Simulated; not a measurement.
Two isomers of C2H5FSSi: A = `CC1(F)[SiH2]S1`, B = `F/C=C(\[SiH3])S`.

Gas-phase electronic energies from the program, PBE0-D4/def2-TZVP geometries. CCSD(T)/CBS is the MP2 limit (def2-TZVPP, def2-QZVPP) plus CCSD(T) − MP2 in def2-TZVPP, frozen cores. Functionals use def2-TZVPP. B3LYP here is the variant with VWN-RPA as its local correlation; programs differ in this. One conformer a species, not always the lowest.

(1) Which isomer does CCSD(T)/CBS put lower? Give the gap. (An estimate is asked.)

(2) Give E(B) − E(A) in kJ/mol with B2PLYP, r2SCAN-D4, HF/def2-TZVPP, B3LYP-D4, CCSD/def2-TZVPP, B3LYP, PBE0-D4. (An estimate is asked.)

Largest T1 diagnostic: 0.013.

Results:

(1) Computed: A, by 78.9 kJ/mol.

(2) The calculation gave: B2PLYP 71.7, r2SCAN-D4 86.0, HF/def2-TZVPP 53.0, B3LYP-D4 66.3, CCSD/def2-TZVPP 69.8, B3LYP 66.1, PBE0-D4 88.5. None reverses the order clearly.

In def2-TZVPP, CCSD(T) changes the Hartree–Fock value by +18.8 kJ/mol (the triples alone add +2.0 kJ/mol) and MP2 changes it by +30.7 kJ/mol. From PBE to PBE0 (25 % exact exchange), in def2-TZVPP and without D4, E(B) − E(A) moves by +4.0 kJ/mol.

Wall-clock times of runs on species here (10 atoms): PBE0-D4/def2-TZVPP single point (2 runs), 2.6 to 3.3 s each; CCSD(T)/def2-TZVPP single point (2 runs), 1.7 to 2.3 min each. They ran on 4 threads of Arm Neoverse V1 or Arm Neoverse V2. The hosts were shared, and the program was a development build.
